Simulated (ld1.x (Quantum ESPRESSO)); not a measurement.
hafnium (Hf) PAW: all-electron and pseudo phase curves

* Element: hafnium (Hf)
* Generator: ld1.x (Quantum ESPRESSO) 7.5
* Type: PAW
* Functional: PBE
* Relativity: scalar-relativistic
* Frozen core: [Kr] 4d10 4f14
* Valence charge: 12
* Reference configuration: 5s2 5p6 5d2 6s1.5 6p0.5
* Partial waves: 5s (bound): rcut 1.50, rcutus 1.70 bohr; 6s (bound): rcut 1.50, rcutus 1.70 bohr; 5p (bound): rcut 1.75, rcutus 2.05 bohr; 6p (bound): rcut 1.75, rcutus 2.05 bohr; 5d (bound): rcut 1.80, rcutus 2.50 bohr; 5d channel at 0.7 Ry: rcut 1.80, rcutus 2.50 bohr
* Local potential: all-electron potential smoothed inside 1.35 bohr (lloc = -2)
* Core correction: Bessel-smoothed model core inside 1.35 bohr
* Augmentation charge: PSQ, inside the norm-conserving radii

The phase is arctan(r·u′/u) with u = r·R(r), unwrapped; energies in Ry, scanned from -7 to 5 Ry. A pole is an energy at which the radial function vanishes at the test radius. The pseudo phase is shifted by a multiple of π to meet the all-electron one at the reference energy, and phase errors are pseudo minus all-electron; the curves can meet again beyond the range given. Levels narrower than the energy grid can be missing from the lists of poles. Where the grid stepped over a known ghost or core level, its pole and its step of π were put in at the level’s energy.

| channel | radius (bohr) | reference energy (Ry) | poles, all-electron | poles, pseudo | unbroken range about the reference energy with phases within 0.05 rad | phase error 1 Ry above the reference energy (rad) |
| --- | --- | --- | --- | --- | --- | --- |
| s | 2.70 | -0.41 | -4.95, 2.36 | -4.95, 2.28 | below 4.0 | -0.002 |
| p | 2.70 | -0.13 | -2.55, 3.99 | -2.55, 4.12 | the whole range | +0.004 |
| d | 2.70 | -0.24 | 0.51 | -2.03, 0.51 | -2.0 to 2.8 | +0.000 |

Note: ghost state, extra bound levels that the all-electron valence spectrum of the same l lacks: d at -27.6 eV. A true bound ghost makes a file unfit for plane-wave use.

Phases in the d channel:

```csv
E (Ry),all-electron,pseudo
-7.00,1.428,4.570
-6.48,1.423,4.564
-5.96,1.416,4.557
-5.44,1.408,4.550
-4.92,1.399,4.541
-4.40,1.388,4.530
-3.88,1.375,4.517
-3.36,1.359,4.500
-2.84,1.337,4.478
-2.32,1.306,4.444
-1.80,1.256,1.260
-1.28,1.161,1.162
-0.76,0.870,0.871
-0.24,-0.761,-0.761
0.28,-1.479,-1.479
0.80,-1.649,-1.649
1.32,-1.753,-1.753
1.84,-1.866,-1.864
2.36,-2.056,-2.047
2.88,-2.562,-2.506
3.40,-3.712,-3.590
3.92,-4.277,-4.215
4.44,-4.472,-4.433
4.96,-4.567,-4.536
```

The run behind this needed 4.1 s (wall time) on one thread (processor not recorded).
